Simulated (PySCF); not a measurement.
The complex [Ti(NCH)6]2+ (charge +2) contains Ti(II), shell d2. The structure is a model geometry with rigid ligands and bond lengths from ionic radii, not a minimum; coordination octahedral, point group Oh, metal–donor distances 2.28 Å.

```
19

Ti    0.0000    0.0000    0.0000
N     0.0000    0.0000    2.2800
C     0.0000    0.0000    3.4300
H     0.0000    0.0000    4.5100
N     0.0000    0.0000   -2.2800
C     0.0000    0.0000   -3.4300
H     0.0000    0.0000   -4.5100
N     2.2800    0.0000    0.0000
C     3.4300    0.0000    0.0000
H     4.5100    0.0000    0.0000
N    -2.2800    0.0000    0.0000
C    -3.4300    0.0000    0.0000
H    -4.5100    0.0000    0.0000
N     0.0000    2.2800    0.0000
C     0.0000    3.4300    0.0000
H     0.0000    4.5100    0.0000
N     0.0000   -2.2800    0.0000
C     0.0000   -3.4300    0.0000
H     0.0000   -4.5100    0.0000
```

Method (PySCF 2.14, density fitting): CASSCF(2,5) with orbitals averaged over all microstates of the shell, strongly contracted NEVPT2 on the averaged canonical orbitals; basis x2c-TZVPall on the metal, x2c-SVPall elsewhere; spin-free X2C; gas phase; spin-orbit coupling by state interaction with the mean-field operator over all roots.

Task: Which term lies lowest, and with what spin?

Result: 3T1g (S = 1, orbital degeneracy 3), with 2.0 electrons in the lower (t2g-type) set and 0.0 in the upper (eg-type) set, by NEVPT2.

Task: List the excited states of the same spin.

Result: By NEVPT2: 3T2g at 13792 cm⁻¹ (725 nm); 3T1g at 22070 cm⁻¹ (453 nm); 3A2g at 28937 cm⁻¹ (346 nm). All are electric-dipole forbidden at this geometry.

Task: Which is the lowest state of another spin?

Result: 1T2g at 8931 cm⁻¹ by NEVPT2; CASSCF alone puts it at 10712 cm⁻¹ above the same ground state.

Task: What ligand-field parameters describe the result?

Result: At CASSCF level (the NEVPT2 levels don't fit a ligand-field model well): orbital energies 0, 0, 0, 13761, 13761 cm⁻¹; 10Dq = 13761 cm⁻¹; B = 800 cm⁻¹; C = 3080 cm⁻¹; B over its free-ion value at the same level 0.901; the fit misses the states by 501 cm⁻¹ rms, so splittings below that are unsure; ζ = 116 cm⁻¹ (free ion 123).

Task: What are the magnetic parameters?

Result: Degenerate or low-lying orbital states mix with the ground state, so no spin-only Hamiltonian applies. The lowest spin-orbit level is 2-fold; the next lies at 1.9 cm⁻¹. The two lowest states form a pseudo-doublet split by 0.000 cm⁻¹ with g_z = 0.00. μeff is 2.98 μB at 300 K and 1.11 μB at 10 K; the spin-only value is 2.83 μB.

The geometry is a model, and the complex may not exist in this form. The ground state is orbitally degenerate in this regular structure, which would distort (Jahn–Teller), so its moment is that of the undistorted model. NEVPT2 lifts 3T2g from 11223 to 13792 cm⁻¹; on the d shell alone it tends to overshoot states that fill the eg-type orbitals.

The job took 35 s on one thread of Arm Neoverse V1 (shared host), with 246 basis functions and a peak of 0.71 GiB, launched as `OMP_NUM_THREADS=1 python lf_run.py task.json out`.
